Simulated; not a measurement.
Reaction (redistribution): `CO[SiH2]Cl` + `C[S][Zn][F]` → `CO[SiH](Cl)SC` + `[F][ZnH]`

Program: an electronic-structure code. Geometries: PBE0-D4/def2-TZVP. ΔE: electronic, gas phase. CCSD(T)/CBS adds triple-zeta CCSD(T) − MP2 to the extrapolated MP2 energy (def2 sets, frozen cores). DFT in def2-TZVPP. B3LYP here is the variant with VWN-RPA as its local correlation; programs differ in this. Scalar relativity is left out up to krypton. One conformer a species, not always the lowest.

`CO[SiH2]Cl`:

Cartesian coordinates in Å:
```
C 0.399 0.355 -1.275
O -0.611 -0.231 -0.480
Si -0.575 -0.305 1.143
Cl 1.026 -1.419 1.796
H 0.034 0.407 -2.301
H 1.311 -0.248 -1.253
H 0.639 1.369 -0.935
H -1.819 -0.973 1.566
H -0.404 1.043 1.738
```

`C[S][Zn][F]`:

```xyz
7

C    -0.088    0.341   -1.103
S     0.844    0.938    0.348
Zn    0.253   -0.446    1.870
F    -0.218   -1.567    3.129
H    -1.164    0.393   -0.943
H     0.173    1.012   -1.920
H     0.201   -0.671   -1.381
```

`CO[SiH](Cl)SC`:

Cartesian coordinates in Å:
```
C 2.696 -0.399 -0.564
O 1.637 0.091 0.233
Si 0.059 -0.121 -0.074
Cl -0.407 0.569 -1.962
S -0.956 0.950 1.423
C -2.653 0.558 0.900
H 3.633 -0.143 -0.069
H 2.682 0.059 -1.557
H 2.642 -1.487 -0.674
H -0.329 -1.552 -0.105
H -2.876 1.013 -0.064
H -2.816 -0.518 0.854
H -3.312 0.980 1.658
```

`[F][ZnH]`:

```xyz
3

F     1.442    0.460   -0.702
Zn   -0.070   -0.022    0.034
H    -1.372   -0.437    0.668
```

CCSD(T)/CBS gives +2.3 kcal/mol.

(1) Another level gave +1.1 kcal/mol. Which?
A. PBE/def2-TZVPP
B. PBE-D4/def2-TZVPP
C. HF/def2-TZVPP
D. B3LYP/def2-TZVPP

Largest T1 diagnostic among the species: 0.018.

Answers

(1) A. PBE 1.1, PBE-D4 -0.6, B3LYP 3.0, HF/def2-TZVPP 5.7 kcal/mol.

The D4 term adds −2.8 kcal/mol with B3LYP and −1.6 kcal/mol with PBE0; it sums over pairs of atoms, weighted by their polarisabilities, and B3LYP, whose exchange is more repulsive, gets the larger term. In def2-TZVPP, CCSD(T) changes the Hartree–Fock value by −5.0 kcal/mol (the triples alone add −0.8 kcal/mol) and MP2 by −5.5 kcal/mol.

Wall-clock times of runs on species here (3 to 13 atoms): PBE-D4/def2-TZVPP single point (4 runs), 0.86 to 2.8 s each on 2 to 4 threads, plus one NVIDIA H100 GPU for one of the runs; PBE0-D4/def2-TZVPP single point (4 runs), 0.81 to 5.5 s each on 2 to 4 threads, plus one NVIDIA H100 GPU for one of the runs; CCSD(T)/def2-TZVPP single point (2 runs), 4.1 to 60 s each on 2 threads, plus one NVIDIA H100 GPU for one of the runs; PBE0-D4/def2-TZVP vibrational analysis (3 runs), 9.5 s to 2 min each on 2 to 4 threads. They ran on AMD EPYC 7R13 or Arm Neoverse V2 (where recorded). Some hosts and some GPUs were shared, and the program was a development build.
